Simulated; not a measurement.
Reactions of H$_{7}$NSSi$_{2}$ (`N[SiH2]S[SiH3]`).

Gas-phase electronic energies from the program, PBE0-D4/def2-TZVP geometries. CCSD(T)/CBS adds triple-zeta CCSD(T) − MP2 to the extrapolated MP2 energy (def2 sets, frozen cores). This one scheme is used for every species. Functionals use def2-TZVPP. B3LYP here is the variant with VWN-RPA as its local correlation; programs differ in this. For Ge outer-core shells are correlated without core-valence functions, which leaves a few kJ/mol of doubt a bond. Scalar relativity is left out up to krypton. One conformer a species, not always the lowest.

```tsv
reaction	CCSD(T)/CBS(def2) (kcal/mol)
`N[SiH2]S[SiH3]` + `N[SiH](S)Cl` → `N[SiH2]S[SiH](N)Cl` + `[SiH3]S`	-1.0
`N[SiH2]S[SiH3]` + `[NH2][GeH2][CH2]Cl` → `N[SiH2]S[SiH2]N` + `Cl[CH2][GeH3]`	-13.6
`N[SiH2]S[SiH3]` + `BOB(F)S` → `BO[SiH2]S[SiH3]` + `NB(F)S`	?
`N[SiH2]S[SiH3]` + `C=C(N)S` → `C=C(N)S[SiH3]` + `N[SiH2]S`	?
`N[SiH2]S[SiH3]` + `O[SiH](F)F` → `F[SiH](F)O[SiH3]` + `N[SiH2]S`	-9.4
`N[SiH2]S[SiH3]` + `[OH][GeH3]` → `N[SiH2][O][GeH3]` + `[SiH3]S`	-11.9
```

Question: Fill in the missing values. (Estimate.)

Answer: the program gave: `N[SiH2]S[SiH3]` + `BOB(F)S` → `BO[SiH2]S[SiH3]` + `NB(F)S`: -10.7 kcal/mol; `N[SiH2]S[SiH3]` + `C=C(N)S` → `C=C(N)S[SiH3]` + `N[SiH2]S`: +0.5 kcal/mol.

Largest T1 diagnostic: 0.014, for `BOB(F)S`.

Wall times of runs on species here (6 to 13 atoms): PBE0-D4/def2-TZVPP single point (17 runs), 0.4 to 4.7 s each on 2 to 4 threads, plus one NVIDIA H100 GPU for 2 of the runs; PBE0-D4/def2-TZVP vibrational analysis (10 runs), 11 s to 2.4 min each on 2 to 4 threads. They ran on various AMD EPYC, Arm Neoverse and Intel Xeon processors (where recorded). Some hosts and some GPUs were shared, so the times are rough. The program was a development build.
